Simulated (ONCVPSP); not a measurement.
# Pseudopotential generation for Th (Z = 90): ONCV, PBE, fully relativistic.

Input for ONCVPSP 4.0.1:

```
# ATOM AND REFERENCE CONFIGURATION
# atsym  z   nc   nv     iexc    psfile
  Th 90.00   14    3        4      upf
#
#   n    l    f
    1    0    2.00
    2    0    2.00
    2    1    6.00
    3    0    2.00
    3    1    6.00
    3    2   10.00
    4    0    2.00
    4    1    6.00
    4    2   10.00
    4    3   14.00
    5    0    2.00
    5    1    6.00
    5    2   10.00
    6    0    2.00
    6    1    6.00
    6    2    2.50
    7    0    1.50
#
# PSEUDOPOTENTIAL AND OPTIMIZATION
# lmax
    3
#
#   l,   rc,      ep,       ncon, nbas, qcut
    0    3.30    0.00    4    8    2.10
    1    2.20    0.00    4    8    4.50
    2    4.00    0.00    5   10    3.40
    3    4.10    0.16    4    8    3.10
#
# LOCAL POTENTIAL
# lloc, lpopt,  rc(5),   dvloc0
    4    5    1.55    6.00
#
# VANDERBILT-KLEINMAN-BYLANDER PROJECTORs
# l, nproj, debl
    0    2    3.00
    1    2    1.80
    2    2    0.50
    3    2    0.50
#
# MODEL CORE CHARGE
# icmod, fcfact, rcfact
    3    3.75    1.10
#
# LOG DERIVATIVE ANALYSIS
# epsh1, epsh2, depsh
   -2.00    5.00    0.02
#
# OUTPUT GRID
# rlmax, drl
    6.00    0.01
#
# TEST CONFIGURATIONS
# ncnf
    4
# nvcnf
#   n    l    f
    3
    6    1    6.00
    6    2    2.00
    7    0    2.00
#
    3
    6    1    6.00
    6    2    2.00
    7    0    1.00
#
    3
    6    1    6.00
    6    2    2.00
    7    0    0.00
#
    3
    6    1    6.00
    6    2    1.00
    7    0    2.00
#
```

Command:

```bash
oncvpspr.x < Th.dat > Th.out
```

Output (shortened: citation, most of the input echo, consistency checks and plot data are left out):

```
ONCVPSP  (Optimized Norm-Conservinng Vanderbilt PSeudopotential)
relativistic version 4.0.1

#   n    l    f        energy (Ha)
    1    0    2.00    -4.0356770D+03
    2    0    2.00    -7.4747419D+02
    2    1    6.00    -5.9383707D+02    -7.2006707D+02
    3    0    2.00    -1.8727337D+02
    3    1    6.00    -1.4595322D+02    -1.7486638D+02
    3    2   10.00    -1.2029473D+02    -1.2622381D+02
    4    0    2.00    -4.7058512D+01
    4    1    6.00    -3.4063857D+01    -4.1515222D+01
    4    2   10.00    -2.3833187D+01    -2.5210473D+01
    4    3   14.00    -1.1871082D+01    -1.2222178D+01
    5    0    2.00    -1.0340188D+01
    5    1    6.00    -6.5269255D+00    -8.2332867D+00
    5    2   10.00    -3.2005363D+00    -3.4516066D+00
    6    0    2.00    -1.6573727D+00
    6    1    6.00    -7.6621807D-01    -1.0523579D+00
    6    2    2.50    -9.5413949D-02    -1.1378653D-01
    7    0    1.50    -1.5513965D-01

Reference configufation results
  iterations    23
  all-electron total energy (Ha)   -2.65364971D+04

Begin loop to  construct optimized pseudo wave functions
and semi-local pseudopoentials for all angular momenta

   Wellstate for l =  0  n = 10 kap= -1
     eigenvalue =   2.8449
     asymptotic potential =   3.3449
     half-point radius =  5.4008

Calculating optimized projector #   1

 for l=   0

    Fraction of norm inside rc  0.293203
    Optimizing pswf for qcut=   2.10 a_B^-1,  ecut=   2.20 Ha
    Residual kinetic energy error=  1.05D-04 Ha
 ERROR pspot:  first pseudo wave function has node,          program will stop
 ERROR pspot: try changing psp parameters for this l
```

The run stopped because the optimised pseudo-wave of the first projector has a node, so the radial equation cannot be inverted for a potential.

The run took about 0.74 s on one core of a shared server CPU.
